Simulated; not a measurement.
The same ligand exchange along the group Mg, Zn, Cd.

Gas-phase electronic energies from the program, PBE0-D4/def2-TZVP geometries. CBS: MP2 limit from def2 TZ/QZ plus the TZ coupled-cluster correction, frozen cores. This one scheme is used for every species. Elements past krypton have def2 core potentials. For Cd, Mg outer-core shells are correlated without core-valence functions, which leaves a few kJ/mol of doubt a bond. Scalar relativity is left out up to krypton. One conformer a species, not always the lowest.

Q: Order these by ΔE at CCSD(T)/CBS, lowest first. (An estimate is asked.)
A. `[OH][Zn][SH]` + H₂S → `[SH][Zn][SH]` + H₂O
B. `[OH][Mg][SH]` + H₂S → `[SH][Mg][SH]` + H₂O
C. `[OH][Cd][SH]` + H₂S → `[SH][Cd][SH]` + H₂O

A: C (-88.7 kJ/mol), A (-60.4 kJ/mol), B (-14.6 kJ/mol).

Largest T1 diagnostic: 0.016, for `[OH][Zn][SH]`.

Wall-clock times of runs on species here: PBE0-D4/def2-TZVP vibrational analysis (8 runs), 0.8 s to 2.1 min each. They ran on 2 to 4 threads of various AMD EPYC, Arm Neoverse and Intel Xeon processors (where recorded). Some shared hosts; development build.
